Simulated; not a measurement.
Results of a calculation; reference values are marked as such.
All-electron atom: Si V in [He] 2s1 2p6 3p1 (not the ground configuration). Code: a radial shooting solver on a logarithmic mesh with Libxc functionals. Model: non-relativistic Kohn-Sham, Wu-Cohen GGA, spin-unpolarised, spherical densities, point nucleus.

Normalised radial functions P(r) = r R(r), r in bohr:

r	1s	2p
0.005747	0.5389	0.0029
0.008171	0.7407	0.0057
0.01162	1.0036	0.0112
0.01652	1.3325	0.0220
0.02349	1.7191	0.0423
0.0334	2.1295	0.0800
0.0475	2.4908	0.1472
0.06753	2.6874	0.2606
0.09603	2.5890	0.4385
0.1365	2.1284	0.6882
0.1942	1.4019	0.9844
0.2761	0.6783	1.2463
0.3925	0.2136	1.3442
0.5582	0.0369	1.1767
0.7936	0.0028	0.7843
1.128	0.0001	0.3617
1.605	0.0000	0.1014
2.3	0.0000	0.0133
3.27	0.0000	0.0007
4.65	0.0000	0.0000

1s: eigenvalue -1863.4 eV, 0 radial nodes, <r> = 0.112 bohr, 90 % of the charge inside 0.199 bohr. 2p: eigenvalue -168.95 eV, 0 radial nodes, <r> = 0.513 bohr, 90 % of the charge inside 0.853 bohr.

Run time: the run behind this took 0.07 s of wall time on one thread (processor not recorded).
